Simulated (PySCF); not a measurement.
Geometry:
```tsv
atom	x (Å)	y (Å)	z (Å)
Ga1	0.011	-0.008	-2.454
C2	0.022	-0.007	-0.332
N3	0.015	-0.008	0.829
C4	0.012	-0.007	2.237
H5	-1.023	-0.037	2.605
H6	0.501	0.905	2.607
H7	0.555	-0.887	2.609
H8	1.571	-0.004	-2.711
H9	-0.775	1.342	-2.695
H10	-0.764	-1.365	-2.691
```

Geometry: PBE0-D3(BJ)/def2-SVP; GIAO shifts from PySCF, gas phase, non-relativistic, averaged over equivalent atoms.

At PBE/pcSseg-1 (pcSseg-2 on Ga) (144 basis functions, 51 s wall time (40 s CPU) on 1 thread of an Intel Xeon, shared host):
```json
{"atoms": "Ga1", "δ (ppm)": "135.7"}
{"atoms": "C2", "δ (ppm)": "157.3"}
{"atoms": "C4", "δ (ppm)": "26.0"}
{"atoms": "N3", "δ (ppm)": "185.9"}
{"atoms": "H8/H9/H10", "δ (ppm)": "3.81"}
{"atoms": "H5/H6/H7", "δ (ppm)": "3.35"}
```

References, each an isolated molecule treated in the same way: [Ga(H2O)6]3+ for 71Ga (σref 1747.17); 13C (σref 180.03) and 1H (σref 31.20) vs TMS; 15N (σref 265.06) against NH3.

Q: Estimate the result of repeating the calculation with B3LYP/pcSseg-1 (pcSseg-2 on Ga).

A: 
```csv
atoms,δ at B3LYP/pcSseg-1 (pcSseg-2 on Ga),change
Ga1,167.2,+31.5
C2,160.4,+3.1
C4,26.1,+0.1
N3,186.2,+0.3
H8/H9/H10,3.65,-0.16
H5/H6/H7,3.35,+0.00
```

δ = σ(ref) − σ, references computed at the same level: 71Ga (σ = 1798.95 ppm) vs [Ga(H2O)6]3+; 13C (σ = 179.24 ppm) and 1H (σ = 31.38 ppm) against TMS; 15N (σ = 263.54 ppm) vs NH3.

The largest change is at Ga1 (Ga bonded to C, 3 H). Cost: 144 basis functions, 31 s wall time (26 s CPU) on 1 thread of an Intel Xeon, shared host.

Relativistic effects, spin–orbit coupling among them, are left out; they matter for Ga and for the light atoms bonded to it. Experimental scales use liquid or dissolved standards, which lie at an offset from isolated NH3 (liquid NH3: subtract about 20 ppm). Unscaled 15N shifts of sp2 nitrogen come out 20 to 40 ppm too high even then.
